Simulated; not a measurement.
C2H4BNO can be A, `BCOC#N`, or B, `BC(=O)N=C`.

Computed with an electronic-structure code on PBE0-D4/def2-TZVP structures; ΔE is electronic, products minus reactants. CBS: MP2 limit from def2 TZ/QZ plus the TZ coupled-cluster correction, frozen cores. Functionals use def2-TZVPP. B3LYP here is the variant with VWN-RPA as its local correlation; programs differ in this. Each species was taken in one conformer, which may not be the lowest. Close contacts that the SMILES don't draw, and that count in the energies: O···B 1.66 Å in `BC(=O)N=C`.

**Question.** Which isomer does CCSD(T)/CBS put lower? Give the gap. (Best estimate.)

**Answer.** The calculation gave: B, by 5.3 kcal/mol.

**Question.** Give E(B) − E(A) in kcal/mol with HF/def2-TZVPP, CCSD(T)/def2-TZVPP, ωB97M-V, B3LYP-D4, B2PLYP, B3LYP, r2SCAN-D4. (Estimate.)

**Answer.** The calculation gave: HF/def2-TZVPP 4.7, CCSD(T)/def2-TZVPP -4.9, ωB97M-V -7.3, B3LYP-D4 -8.6, B2PLYP -6.0, B3LYP -8.2, r2SCAN-D4 -12.0. The order is the other way round with HF/def2-TZVPP.

**Question.** Does the order hold for the free energy at 298.15 K (harmonic terms from PBE0-D4)? (Estimate.)

**Answer.** The calculation gave: Yes: G(B) − G(A) = -4.2 kcal/mol, for one conformer each.

Largest T1 diagnostic: 0.018.

From BLYP to BHLYP (50 % exact exchange), in def2-TZVPP and without D4, E(B) − E(A) moves by +7.0 kcal/mol. In def2-TZVPP, CCSD(T) changes the Hartree–Fock value by −9.6 kcal/mol (the triples alone add −2.2 kcal/mol) and MP2 changes it by −8.5 kcal/mol.

Wall times of runs on species here (9 atoms): PBE0-D4/def2-TZVPP single point (2 runs), 2.5 to 2.6 s each; B3LYP-D4/def2-TZVPP single point (2 runs), 4.1 s each; B97M-V/def2-TZVPP single point (2 runs), 8 to 9 s each; wB97M-V/def2-TZVPP single point (2 runs), 11 s each; CCSD(T)/def2-TZVPP single point (2 runs), 89 to 93 s each; PBE0-D4/def2-TZVP vibrational analysis (2 runs), 1.9 min each. They ran on 2 threads of Arm Neoverse V2. The hosts were shared, and the program was a development build.
